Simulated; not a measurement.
Reactions of `F[SiH2]F`.

Calculated with an electronic-structure code (gas phase, PBE0-D4/def2-TZVP geometries, no zero-point term in ΔE). CCSD(T)/CBS adds triple-zeta CCSD(T) − MP2 to the extrapolated MP2 energy (def2 sets, frozen cores). Small cases extrapolate CCSD(T) itself. Open shells (•) are unrestricted, without spin–orbit coupling. Spin–orbit coupling would lower the free atoms: a little for F. Bonds to Br, Ge are less sure, by a few kJ/mol each and by 10 to 20 or more in all where they break to atoms, as the def2 sets lack core-valence functions. Scalar relativity is left out up to krypton. Each species was taken in one conformer, which may not be the lowest.

Task: Order these by ΔE at CCSD(T)/CBS, lowest first. (An estimate is asked.)
A. `F[SiH2]F` + `BNC` → `BN(C)[SiH2]F` + H–F
B. `F[SiH2]F` + `C[SiH](C)Br` → `C[SiH](C)[SiH2]F` + `FBr`
C. `F[SiH2]F` + `CO[SiH2]S[SiH2]F` → `CO[SiH2]S[SiH](F)F` + `F[SiH3]`
D. `F[SiH2]F` + F• → `F[SiH]F`• + H–F
E. `F[SiH2]F` + orthosilicic acid → `O[Si](O)(O)O[SiH2]F` + H–F
F. `F[SiH2]F` + `N[SiH](O)F` → `O[SiH](F)N[SiH2]F` + H–F
G. `F[SiH2]F` + `[OH][Ge]([F])([Cl])[Cl]` → `F[SiH](F)F` + `[OH][GeH]([Cl])[Cl]`

Result: D (-167.0 kJ/mol), G (-106.8 kJ/mol), C (-0.2 kJ/mol), E (+21.2 kJ/mol), F (+73.5 kJ/mol), A (+94.4 kJ/mol), B (+519.6 kJ/mol).

Largest T1 diagnostic: 0.014, for `F[SiH]F`•.

Extrapolated directly: `F[SiH2]F` + F• → `F[SiH]F`• + H–F.

Wall-clock times of runs on species here (2 to 14 atoms): PBE0-D4/def2-TZVP relaxation (18 runs), 0.76 s to 3.6 min each on 2 to 4 threads, plus one NVIDIA H100 GPU for 4 of the runs; PBE0-D4/def2-TZVP vibrational analysis (13 runs), 1.2 s to 6.3 min each on 2 to 4 threads. They ran on various AMD EPYC, Arm Neoverse and Intel Xeon processors (where recorded). Some hosts and some GPUs were shared, so the times are rough. The program was a development build.
